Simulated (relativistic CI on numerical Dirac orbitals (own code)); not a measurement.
Method of calculation: Dirac-Coulomb-Breit CI, orbitals from a KLI potential per configuration, model QED (radiative potential, 1s self-energy scaled to tabulated hydrogen-like ionisation energies), unscaled Slater integrals (own radial code, finite nucleus).

Configurations in the expansion (outside the closed core [Kr] 4d10 4f14): 5s2 5p6 5d4, 5s2 5p6 5d3 5f, 5s2 5p5 5d5, 5s2 5p6 5d3 6s, 5s2 5p6 5d3 5g, 5s 5p6 5d5, 5s2 5p5 5d4 5f, 5s2 5p6 5d3 6p, 5s2 5p6 5d2 5f 6s, 5s2 5p5 5d4 5g, 5s 5p6 5d4 5f, 5s2 5p6 5d2 6s 6p, 5s2 5p6 5d3 6d, 5s2 5p5 5d4 6s, 5s2 5p6 5d3 6f, 5s2 5p6 5d3 7s, 5s2 5p6 5d3 7p, 5s2 5p6 5d2 6s2, 5s2 5p6 5d 5f 6s2, 5s2 5p6 5d 5g 6s2, 5s2 5p5 5d2 5f 6s2, 5p6 5d6, 5p5 5d7, 5p5 5d6 5f. Double excitations out of closed p, d and f shells are left out; levels of such configurations are missing from the list, as are those of other unlisted configurations, and high levels can miss mixing partners. These lack a partner that the ground configuration has and come out too high: 5s2 5p5 5d4 5g, 5s2 5p5 5d4 6s.

At this charge energies of transitions that change n are usually good to better than 1 %, and those within a shell (Δn = 0) to a few per cent. Terms inside the open d or f shell come out 10 to 20 % too wide with unscaled integrals.

Outline of the computed level scheme of Fm XXIX. Lowest level of each configuration: 5s2 5p6 5d4 3P_0 at 0.000 eV; 5s2 5p5 5d5 5D°_4 at 143.449 eV.

Some strong electric-dipole decays among the lowest 45 levels: 5s2 5p5 5d5 3D°_1 → 5s2 5p6 5d4 3P_0 (1.6e+11 s⁻¹); 5s2 5p5 5d5 5P°_2 → 5s2 5p6 5d4 5D_1 (1.4e+10 s⁻¹); 5s2 5p5 5d5 5D°_3 → 5s2 5p6 5d4 5D_2 (6.4e+09 s⁻¹); 5s2 5p5 5d5 5D°_4 → 5s2 5p6 5d4 3F_4 (2.8e+09 s⁻¹).

LS names give the leading component of a level, which can be under half, so a name can repeat, a term be missing and a line seem to break the LS rules.

Timing: the run behind this took 22 s of wall time on one thread of Intel Xeon Platinum 8375C (Ice Lake). The host was shared with other jobs, which can slow a run.
